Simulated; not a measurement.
B(H)2(Me)(HOMe) (C₂H₉BO), SMILES CB.OC (of its parts, which are bonded in the computed structure), neutral, multiplicity 1.

Geometry optimised at PBE-D3(BJ)/def2-SVP. The structure was generated by enumeration; whether it is a known compound was not checked.

Two levels are set side by side: PBE/def2-SVPD and CAM-B3LYP/def2-SVPD. Energy differences of separate SCF runs at the same geometry; the states with an electron removed or added have multiplicity 2 and 2. Differences are taken from unrounded values.

```tsv
quantity	CAM-B3LYP	PBE	PBE minus CAM-B3LYP
vertical ionisation energy (eV)	10.27	9.76	-0.51
vertical singlet–triplet gap (eV)	6.92	6.10	-0.82
```
